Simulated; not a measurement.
Born–Oppenheimer molecular dynamics of BClH₅OP (9 atoms, charge 0, multiplicity 1). It starts at the highest image of a converged band. Of that band: Neighbouring images differ by up to 1.8 eV, so the band resolves the path poorly. A vibrational analysis at the climbing image gives one clearly imaginary mode, 704i cm⁻¹: a first-order saddle point.

Theory: RKS PBE0/6-31G* in the program.

```yaml
ensemble: NVE (velocity Verlet)
time_step: 0.5 fs
steps_asked: 200
starting_velocities_drawn_for: 300 K
seed: 3930
```

Frames 5 fs apart, positions in Å, forces in eV/Å.

Velocities at 35 fs (Å/ps):

```
B 0.21 2.98 -18.50
Cl 0.42 -4.59 8.87
H -1.37 17.45 -45.22
O 0.22 -1.29 -4.11
H -6.04 30.86 26.18
P -0.71 4.35 -1.95
H 10.27 -11.81 -7.99
H 6.21 -13.43 3.10
H -7.72 -6.75 35.19
```

```xyz
9
Properties=species:S:1:pos:R:3:forces:R:3 time_fs=35 energy_less_start_eV=-0.469 T=819
B -0.267 0.529 -0.249 0.36 -0.44 0.28
Cl -0.204 -0.547 2.411 -0.23 2.10 0.69
H 0.831 0.073 -0.449 -0.10 0.10 -0.17
O -1.388 -0.197 -0.443 -0.34 0.59 0.02
H -1.214 -1.131 -0.572 0.16 -0.28 -0.22
P -0.412 2.361 0.317 0.23 0.68 -0.61
H -1.218 2.277 1.473 -0.09 -0.02 0.19
H 0.867 2.562 0.927 -0.38 -0.22 0.01
H -0.419 0.838 2.455 0.38 -2.51 -0.18
9
Properties=species:S:1:pos:R:3:forces:R:3 time_fs=40 energy_less_start_eV=-0.508 T=863
B -0.263 0.543 -0.339 0.08 0.43 0.20
Cl -0.202 -0.566 2.458 0.74 -3.39 0.01
H 0.821 0.159 -0.689 -0.02 -0.12 0.03
O -1.391 -0.190 -0.462 0.16 -1.73 0.23
H -1.200 -1.176 -0.492 -0.29 1.78 -0.32
P -0.414 2.384 0.304 0.07 0.06 -0.63
H -1.192 2.212 1.473 -0.10 -0.06 0.07
H 0.851 2.473 0.939 -0.03 -0.06 0.05
H -0.428 0.609 2.612 -0.62 3.08 0.36
9
Properties=species:S:1:pos:R:3:forces:R:3 time_fs=45 energy_less_start_eV=-0.479 T=832
B -0.259 0.565 -0.424 -0.46 0.57 -0.01
Cl -0.198 -0.596 2.506 -0.35 1.77 0.79
H 0.796 0.223 -0.919 -0.23 -0.10 0.29
O -1.393 -0.189 -0.476 -0.01 2.79 0.53
H -1.202 -1.089 -0.504 0.47 -2.64 -0.55
P -0.416 2.408 0.287 -0.19 -0.50 -0.04
H -1.186 2.136 1.481 0.10 0.06 -0.50
H 0.825 2.369 0.962 0.21 0.09 0.02
H -0.508 0.704 2.808 0.46 -2.04 -0.55
9
Properties=species:S:1:pos:R:3:forces:R:3 time_fs=50 energy_less_start_eV=-0.585 T=947
B -0.264 0.599 -0.509 -0.96 0.43 0.10
Cl -0.194 -0.620 2.558 0.27 -0.77 0.07
H 0.732 0.264 -1.088 0.12 -0.08 0.19
O -1.392 -0.175 -0.483 1.07 -1.99 0.03
H -1.179 -1.166 -0.627 -0.49 2.38 -0.02
P -0.418 2.429 0.269 0.84 -0.66 -0.36
H -1.172 2.069 1.399 -0.39 -0.07 0.17
H 0.830 2.286 0.983 -0.28 0.21 -0.31
H -0.528 0.546 2.918 -0.18 0.57 0.13
9
Properties=species:S:1:pos:R:3:forces:R:3 time_fs=55 energy_less_start_eV=-0.699 T=1072
B -0.290 0.643 -0.591 -0.58 0.31 0.28
Cl -0.188 -0.650 2.610 -0.13 0.47 0.44
H 0.684 0.288 -1.209 -0.01 0.10 0.12
O -1.378 -0.170 -0.487 0.06 2.25 0.75
H -1.207 -1.026 -0.807 0.33 -1.93 -0.89
P -0.414 2.444 0.248 -0.14 -0.84 -0.41
H -1.230 1.994 1.331 -0.01 0.14 -0.13
H 0.794 2.248 0.949 0.27 0.11 0.12
H -0.597 0.504 3.068 0.20 -0.62 -0.28
9
Properties=species:S:1:pos:R:3:forces:R:3 time_fs=60 energy_less_start_eV=-0.676 T=1048
B -0.327 0.694 -0.668 0.32 0.28 0.45
Cl -0.182 -0.680 2.664 -0.45 1.14 0.73
H 0.636 0.336 -1.303 -0.08 0.25 -0.07
O -1.361 -0.154 -0.490 0.03 -1.38 -1.32
H -1.222 -0.983 -1.045 -0.29 1.39 1.10
P -0.412 2.453 0.224 -0.25 -0.74 -0.26
H -1.293 1.950 1.242 0.26 0.27 -0.11
H 0.802 2.237 0.933 -0.03 0.03 0.09
H -0.654 0.453 3.191 0.51 -1.24 -0.61
9
Properties=species:S:1:pos:R:3:forces:R:3 time_fs=65 energy_less_start_eV=-0.662 T=1030
B -0.358 0.751 -0.734 0.47 0.13 0.70
Cl -0.177 -0.707 2.720 0.76 -1.48 -0.67
H 0.574 0.436 -1.418 0.00 0.17 -0.34
O -1.343 -0.145 -0.502 -0.30 0.35 -0.60
H -1.281 -0.821 -1.188 -0.06 -0.44 0.20
P -0.410 2.457 0.198 0.38 -0.16 -0.51
H -1.314 1.960 1.145 -0.19 0.01 0.55
H 0.803 2.234 0.934 -0.34 0.02 -0.09
H -0.676 0.284 3.265 -0.72 1.42 0.76
9
Properties=species:S:1:pos:R:3:forces:R:3 time_fs=70 energy_less_start_eV=-0.570 T=930
B -0.380 0.809 -0.786 0.45 -0.68 0.09
Cl -0.169 -0.741 2.775 -1.07 1.83 1.24
H 0.500 0.580 -1.597 -0.34 0.14 0.04
O -1.331 -0.131 -0.524 -0.03 0.72 -0.54
H -1.342 -0.754 -1.258 0.04 -0.49 0.10
P -0.407 2.459 0.168 -0.80 0.19 0.13
H -1.353 1.988 1.144 0.31 0.25 -0.08
H 0.750 2.233 0.927 0.35 -0.09 0.21
H -0.787 0.311 3.429 1.09 -1.88 -1.18
9
Properties=species:S:1:pos:R:3:forces:R:3 time_fs=75 energy_less_start_eV=-0.531 T=890
B -0.393 0.854 -0.836 -0.17 -0.98 -0.44
Cl -0.165 -0.767 2.834 1.89 -2.71 -1.84
H 0.361 0.751 -1.776 -0.05 -0.11 0.09
O -1.319 -0.108 -0.554 -0.13 -0.62 -1.53
H -1.402 -0.782 -1.294 0.35 1.01 1.32
P -0.409 2.462 0.140 0.03 0.63 0.80
H -1.338 2.063 1.144 0.05 0.03 -0.01
H 0.748 2.217 0.949 -0.10 0.07 -0.26
H -0.755 0.080 3.435 -1.87 2.68 1.88
9
Properties=species:S:1:pos:R:3:forces:R:3 time_fs=80 energy_less_start_eV=-0.460 T=811
B -0.408 0.878 -0.895 -0.45 -0.26 -0.60
Cl -0.156 -0.801 2.888 -1.41 1.72 1.43
H 0.207 0.896 -1.933 0.20 -0.35 0.15
O -1.307 -0.083 -0.595 0.11 1.69 1.70
H -1.401 -0.755 -1.222 -0.06 -1.78 -1.75
P -0.411 2.471 0.117 0.39 0.88 0.51
H -1.313 2.145 1.145 -0.24 -0.24 0.19
H 0.739 2.215 0.921 0.05 0.09 -0.22
H -0.907 0.116 3.622 1.42 -1.74 -1.41
9
Properties=species:S:1:pos:R:3:forces:R:3 time_fs=85 energy_less_start_eV=-0.460 T=811
B -0.433 0.898 -0.968 -0.13 0.73 -0.62
Cl -0.152 -0.829 2.949 1.78 -1.86 -1.62
H 0.097 0.963 -2.052 0.31 -0.36 0.23
O -1.298 -0.052 -0.628 -0.75 -2.71 -1.04
H -1.372 -0.842 -1.272 0.26 1.89 1.27
P -0.411 2.486 0.098 -0.40 0.68 0.44
H -1.324 2.177 1.171 0.31 -0.19 -0.38
H 0.749 2.231 0.849 0.37 -0.03 0.09
H -0.855 -0.096 3.604 -1.77 1.85 1.62
9
Properties=species:S:1:pos:R:3:forces:R:3 time_fs=90 energy_less_start_eV=-0.531 T=888
B -0.462 0.931 -1.051 -0.34 0.65 0.42
Cl -0.142 -0.862 3.004 -1.30 1.13 1.18
H 0.062 0.946 -2.127 0.33 -0.19 -0.01
O -1.296 -0.044 -0.664 -0.08 1.38 1.60
H -1.311 -0.763 -1.243 -0.16 -1.98 -1.71
P -0.412 2.506 0.082 0.62 0.52 -0.21
H -1.283 2.157 1.133 -0.02 -0.39 0.16
H 0.821 2.245 0.780 -0.35 0.03 -0.24
H -0.999 -0.115 3.759 1.31 -1.14 -1.18
```

Of the whole run (100 fs, mean temperature of the second half 946 K): The conserved energy stayed within 0.45 meV per atom of its start (net change -0.18 meV per atom), so the integration is sound. The kinetic energy rose, since the run started high on the potential surface and went downhill. It ends in pieces (BH4OP + ClH), so much of that is their flight and rotation, not heat. A run of 0.1 ps of so small a system gives no equilibrium averages. The orbitals stay closed-shell, which can raise the energy where a bond breaks towards radicals; this wasn't checked here.

Time of the run: 13 min on 1 thread of Arm Neoverse V1 (shared host), peak memory 0.17 GiB.
